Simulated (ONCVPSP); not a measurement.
**Pseudopotential generation for Si: ONCV, PBE, scalar-relativistic.**

ONCVPSP 4.0.1 was run on this input:

```
# ATOM AND REFERENCE CONFIGURATION
# atsym  z   nc   nv     iexc    psfile
  Si 14.00    3    2        4      upf
#
#   n    l    f
    1    0    2.00
    2    0    2.00
    2    1    6.00
    3    0    2.00
    3    1    2.00
#
# PSEUDOPOTENTIAL AND OPTIMIZATION
# lmax
    2
#
#   l,   rc,      ep,       ncon, nbas, qcut
    0    1.90    0.00    4    7    3.50
    1    1.50    0.00    5    9    5.20
    2    1.90    0.45    4    7    5.50
#
# LOCAL POTENTIAL
# lloc, lpopt,  rc(5),   dvloc0
    4    5    1.50    0.00
#
# VANDERBILT-KLEINMAN-BYLANDER PROJECTORs
# l, nproj, debl
    0    2    0.70
    1    3    1.10
    2    2    1.10
#
# MODEL CORE CHARGE
# icmod, fcfact, rcfact
    4    0.70    0.00
#
# LOG DERIVATIVE ANALYSIS
# epsh1, epsh2, depsh
   -2.00    5.00    0.02
#
# OUTPUT GRID
# rlmax, drl
    6.00    0.01
#
# TEST CONFIGURATIONS
# ncnf
    4
# nvcnf
#   n    l    f
    2
    3    0    2.00
    3    1    1.00
#
    2
    3    0    2.00
    3    1    0.00
#
    2
    3    0    1.00
    3    1    0.00
#
    2
    3    0    0.00
    3    1    4.00
#
```

Command:

```bash
oncvpsp.x < Si.dat > Si.out
```

The program printed (shortened: citation, most of the input echo, consistency checks and plot data are left out):

```
ONCVPSP  (Optimized Norm-Conservinng Vanderbilt PSeudopotential)
scalar-relativistic version 4.0.1

#   n    l    f        energy (Ha)
    1    0    2.00    -6.5631993E+01
    2    0    2.00    -5.1265474E+00
    2    1    6.00    -3.5117357E+00
    3    0    2.00    -3.9736459E-01
    3    1    2.00    -1.4998149E-01

Reference configufation results
  iterations    26
  all-electron total energy (Ha)   -2.89836820D+02

Begin loop to  construct optimized pseudo wave functions
and semi-local pseudopoentials for all angular momenta

   Wellstate for l =  0  n =  4
     eigenvalue =   0.3026
     asymptotic potential =   0.8026
     half-point radius =  5.2763

Calculating optimized projector #   1

 for l=   0

    Fraction of norm inside rc  0.429551
    Optimizing pswf for qcut=   3.51 a_B^-1,  ecut=   6.15 Ha
    Residual kinetic energy error=  2.23D-03 Ha

    Energy error per electron        Cutoff
         Ha          eV             Ha
         0.01000     0.27211        4.41
         0.00100     0.02721        9.42
         0.00010     0.00272       28.86
         0.00001     0.00027       34.80

Calculating optimized projector #   2

 for l=   0

    Fraction of norm inside rc  0.151200
    Optimizing pswf for qcut=   3.51 a_B^-1,  ecut=   6.15 Ha
    Residual kinetic energy error=  2.06D-03 Ha

    Energy error per electron        Cutoff
         Ha          eV             Ha
         0.01000     0.27211        4.35
         0.00100     0.02721        7.05
         0.00010     0.00272       17.32
         0.00001     0.00027       42.25

   Wellstate for l =  1  n =  4
     eigenvalue =   0.9500
     asymptotic potential =   1.4500
     half-point radius =  3.7283

   Wellstate for l =  1  n =  5
     eigenvalue =   2.0500
     asymptotic potential =   2.5500
     half-point radius =  3.9973

Calculating optimized projector #   1

 for l=   1

    Fraction of norm inside rc  0.111118
    Optimizing pswf for qcut=   5.21 a_B^-1,  ecut=  13.56 Ha
    Residual kinetic energy error=  2.33D-03 Ha

    Energy error per electron        Cutoff
         Ha          eV             Ha
         0.01000     0.27211        2.32
         0.00100     0.02721       35.60
         0.00010     0.00272      106.89
         0.00001     0.00027      121.17

Calculating optimized projector #   2

 for l=   1

    Fraction of norm inside rc  0.149886
    Optimizing pswf for qcut=   5.21 a_B^-1,  ecut=  13.56 Ha
    Residual kinetic energy error=  2.00D-02 Ha

    Energy error per electron        Cutoff
         Ha          eV             Ha
         0.01000     0.27211       20.86
         0.00100     0.02721      120.42
         0.00010     0.00272      147.70
         0.00001     0.00027      161.71

Calculating optimized projector #   3

 for l=   1

    Fraction of norm inside rc  0.111534
    Optimizing pswf for qcut=   5.21 a_B^-1,  ecut=  13.56 Ha
    Residual kinetic energy error=  6.92D-02 Ha

    Energy error per electron        Cutoff
         Ha          eV             Ha
         0.01000     0.27211       25.93
         0.00100     0.02721      150.14
         0.00010     0.00272      186.34
         0.00001     0.00027      203.13

   Wellstate for l =  2  n =  4
     eigenvalue =   0.4500
     asymptotic potential =   0.9500
     half-point radius =  7.5948

   Wellstate for l =  2  n =  4
     eigenvalue =   1.5500
     asymptotic potential =   2.0500
     half-point radius =  3.3379

Calculating optimized projector #   1

 for l=   2

    Fraction of norm inside rc  0.133379
    Optimizing pswf for qcut=   5.50 a_B^-1,  ecut=  15.14 Ha
    Residual kinetic energy error=  1.20D-04 Ha

    Energy error per electron        Cutoff
         Ha          eV             Ha
         0.01000     0.27211        6.80
         0.00100     0.02721       11.45
         0.00010     0.00272       15.97
         0.00001     0.00027       42.32

Calculating optimized projector #   2

 for l=   2

    Fraction of norm inside rc  0.336082
    Optimizing pswf for qcut=   5.50 a_B^-1,  ecut=  15.14 Ha
    Residual kinetic energy error=  2.63D-03 Ha

    Energy error per electron        Cutoff
         Ha          eV             Ha
         0.01000     0.27211       12.80
         0.00100     0.02721       16.92
         0.00010     0.00272       31.94
         0.00001     0.00027       53.13

Construct Vanderbilt / Kleinmman-Bylander projectors

B matrix Hermiticity error, ll=   0
   1   2    2.4633E-05

  Orthonormal projector coefficients  4.2950E+00  1.1460E+00

B matrix Hermiticity error, ll=   1
   1   2    3.2435E-05
   1   3   -6.4184E-05
   2   3    4.2521E-05

  Orthonormal projector coefficients -1.1804E+02 -1.7642E+01  1.8541E+00

B matrix Hermiticity error, ll=   2
   1   2   -2.8328E-05

  Orthonormal projector coefficients -2.7721E+00 -8.3989E-01

Model core correction analysis
  based on d2Exc/dn_idn_j

d2excae - all-electron derivatives

   -3.640456D-02   -2.812840D-02
   -2.812867D-02   -2.725833D-02

d2excps - pseudofunction derivatives with no core correction

   -3.915108D-02   -2.939564D-02
   -2.939831D-02   -2.775842D-02

rms 2nd derivative error    1.659166E-03

rmatch, rhocmatch    1.2054    0.6376

Coarse scan for minimum error
  matrix elements: rms 2nd-derivative errors (mHa)
  column index : amplitude prefactor to rhocmatch
  row index : scale prefactor to rmatch

         1.500  2.000  2.500  3.000  3.500  4.000  4.500  5.000  5.500  6.000

  1.0    1.267  1.276  1.301  1.327  1.349  1.366  1.377  1.385  1.389  1.390
  1.1    1.059  1.017  1.001  0.995  0.992  0.991  0.990  0.990  0.990  0.990
  1.2    0.807  0.702  0.636  0.592  0.560  0.538  0.521  0.508  0.498  0.490
  1.3    0.517  0.345  0.227  0.142  0.079  0.036  0.036  0.069  0.104  0.139
  1.4    0.198  0.102  0.259  0.394  0.505  0.600  0.684  0.763  0.837  0.910
  1.5    0.206  0.524  0.776  0.981  1.155  1.310  1.452  1.586  1.713  1.836
  1.6    0.603  1.024  1.362  1.647  1.897  2.124  2.334  2.532  2.721  2.902
  1.7    1.053  1.581  2.016  2.392  2.727  3.033  3.318  3.586  3.841  4.084
  1.8    1.550  2.194  2.736  3.210  3.637  4.027  4.390  4.730  5.052  5.358
  1.9    2.090  2.860  3.516  4.093  4.613  5.089  5.530  5.942  6.329  6.695

Nelder-Mead iteration
 converged in  16 steps
amplitude prefactor, scale prefactor
    5.0794    1.2877

Optimized Teter model core charge

d2excps - pseudofunction derivatives with core correction

   -3.640214D-02   -2.814128D-02
   -2.814345D-02   -2.724683D-02

rms 2nd derivative error    1.143169E-05

Pseudoatom total energy   -3.765790

Diagnostic tests using Vanderbilt-Kleinman-Bylander pseudopotentials
  1 or more projectors used as specified by nproj input data

   l    rcore       rmatch      e in        delta e   norm test  slope test

   0   1.9105873   1.9685968  -0.3973646  -0.0000019   1.0000236   1.0000409
   0   1.9105873   1.9685968   0.3026354   0.0000006   1.0000839   1.0000839

   1   1.5039994   1.5496640  -0.1499815   0.0000030   1.0000236   1.0000191
   1   1.5039994   1.5496640   0.9500185   0.0000139   1.0001241   1.0001241
run_diag: lschvkbbe ERROR   3   2   1  60  2.05001852E+00  1.79501667E+00
   1   1.5039994   1.5496640   2.0500185  -0.2550019   0.4150206   0.5616033

   2   1.9105873   1.9685968   0.4500000   0.0000054   1.0000379   1.0000379
   2   1.9105873   1.9685968   1.5500000   0.0000014   1.0001007   1.0001007

 Testing for bound ghosts
   n   l    E NL Schr. Eq   E Basis Diag.   E Cutoff

   1   0       -0.397366       -0.394379     51.20

       1                       -3.572388    219.76  WARNING - GHOST(-)
   2   1       -0.149978       -0.089896    219.76

 Testing for highly-localized positive-energy ghosts
       l    <radius>/rc     E Basis Diag.   E Cutoff

Test configuration 0

   n   l     f        eae           eps        diff
   1   0  2.0000  -65.63199305
   2   0  2.0000   -5.12654738
   2   1  6.0000   -3.51173570
   3   0  2.0000   -0.39736459   -0.39736646   -1.87D-06
   3   1  2.0000   -0.14998149   -0.14997846    3.02D-06

    Total energies and differences
      AE_ref= -2.89836820D+02  AE_tst= -2.89836820D+02  dif=  0.00D+00
      PS_ref= -3.76579000D+00  PS_tst= -3.76579000D+00  dif= -4.00D-15
      PSP excitation error=  4.00D-15

Test configuration 1

   n   l     f        eae           eps        diff
   1   0  2.0000  -65.98789348
   2   0  2.0000   -5.47570426
   2   1  6.0000   -3.86146401
   3   0  2.0000   -0.69950321   -0.69946004    4.32D-05
   3   1  1.0000   -0.42834919   -0.42826047    8.87D-05

    Total energies and differences
      AE_ref= -2.89836820D+02  AE_tst= -2.89552380D+02  dif=  2.84D-01
      PS_ref= -3.76579000D+00  PS_tst= -3.48136696D+00  dif=  2.84D-01
      PSP excitation error=  1.73D-05

Test configuration 2

   n   l     f        eae           eps        diff
   1   0  2.0000  -66.43699071
   2   0  2.0000   -5.90942986
   2   1  6.0000   -4.29635628
   3   0  2.0000   -1.04868596   -1.04821125    4.75D-04

    Total energies and differences
      AE_ref= -2.89836820D+02  AE_tst= -2.88964655D+02  dif=  8.72D-01
      PS_ref= -3.76579000D+00  PS_tst= -2.89389851D+00  dif=  8.72D-01
      PSP excitation error=  2.74D-04

Test configuration 3

   n   l     f        eae           eps        diff
   1   0  2.0000  -67.01663042
   2   0  2.0000   -6.46352154
   2   1  6.0000   -4.85157200
   3   0  1.0000   -1.45115744   -1.44730303    3.85D-03

    Total energies and differences
      AE_ref= -2.89836820D+02  AE_tst= -2.87716225D+02  dif=  2.12D+00
      PS_ref= -3.76579000D+00  PS_tst= -1.64695299D+00  dif=  2.12D+00
      PSP excitation error=  1.76D-03

Test configuration 4

   n   l     f        eae           eps        diff
   1   0  2.0000  -65.75312061
   2   0  2.0000   -5.24419510
   2   1  6.0000   -3.62854235
   3   1  4.0000   -0.19105068   -0.19112218   -7.15D-05

    Total energies and differences
      AE_ref= -2.89836820D+02  AE_tst= -2.89330472D+02  dif=  5.06D-01
      PS_ref= -3.76579000D+00  PS_tst= -3.25917181D+00  dif=  5.07D-01
      PSP excitation error= -2.70D-04
```

Note: ghosts flagged at negative energy: p at -97.2 eV; no localised positive-energy state flagged. A true bound ghost makes a file unfit for plane-wave use.

The run took about 9.2 s on one core of a shared server CPU.
